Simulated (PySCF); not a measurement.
C4H6, SMILES C1CCC=1. Atoms are numbered in the order given.

```xyz
10

C      0.0000     0.6719    -0.8142
C      0.0000    -0.6719    -0.8142
C      0.0000    -0.7848     0.6995
C      0.0000     0.7848     0.6995
H      0.0000     1.4247    -1.6076
H      0.0000    -1.4247    -1.6076
H      0.8948    -1.2492     1.1479
H     -0.8948    -1.2492     1.1479
H     -0.8948     1.2492     1.1479
H      0.8948     1.2492     1.1479
```

Geometry optimised at B3LYP-D3(BJ)/def2-SVP.

Method: r2SCAN/def2-TZVP run with PySCF.

ESP charges are fitted to the potential on shells at 1.4 to 2.0 van der Waals radii. Atomic charges (e):

```json
[
 {"atom": "C1", "Mulliken": "-0.16", "IAO": "-0.16", "ESP fit": "-0.15", "Löwdin": "-0.16", "meta-Löwdin": "-0.13"},
 {"atom": "C2", "Mulliken": "-0.16", "IAO": "-0.16", "ESP fit": "-0.15", "Löwdin": "-0.16", "meta-Löwdin": "-0.13"},
 {"atom": "C3", "Mulliken": "-0.12", "IAO": "-0.26", "ESP fit": "-0.14", "Löwdin": "-0.22", "meta-Löwdin": "-0.20"},
 {"atom": "C4", "Mulliken": "-0.12", "IAO": "-0.26", "ESP fit": "-0.14", "Löwdin": "-0.22", "meta-Löwdin": "-0.20"},
 {"atom": "H5", "Mulliken": "0.10", "IAO": "0.14", "ESP fit": "0.12", "Löwdin": "0.12", "meta-Löwdin": "0.11"},
 {"atom": "H6", "Mulliken": "0.10", "IAO": "0.14", "ESP fit": "0.12", "Löwdin": "0.12", "meta-Löwdin": "0.11"},
 {"atom": "H7", "Mulliken": "0.09", "IAO": "0.14", "ESP fit": "0.09", "Löwdin": "0.13", "meta-Löwdin": "0.11"},
 {"atom": "H8", "Mulliken": "0.09", "IAO": "0.14", "ESP fit": "0.09", "Löwdin": "0.13", "meta-Löwdin": "0.11"},
 {"atom": "H9", "Mulliken": "0.09", "IAO": "0.14", "ESP fit": "0.09", "Löwdin": "0.13", "meta-Löwdin": "0.11"},
 {"atom": "H10", "Mulliken": "0.09", "IAO": "0.14", "ESP fit": "0.09", "Löwdin": "0.13", "meta-Löwdin": "0.11"}
]
```

Computed Mayer and Wiberg (Löwdin basis) orders of the bonds:
| bond | Mayer | Wiberg |
|---|---|---|
| C1–C2 | 1.80 | 1.99 |
| C2–C3 | 1.03 | 1.20 |
| C1–C4 | 1.03 | 1.20 |
| C3–C4 | 1.06 | 1.13 |
| C1–H5 | 0.96 | 0.88 |
| C2–H6 | 0.96 | 0.88 |
| C3–H7 | 0.94 | 0.87 |
| C3–H8 | 0.94 | 0.87 |
| C4–H9 | 0.94 | 0.87 |
| C4–H10 | 0.94 | 0.87 |
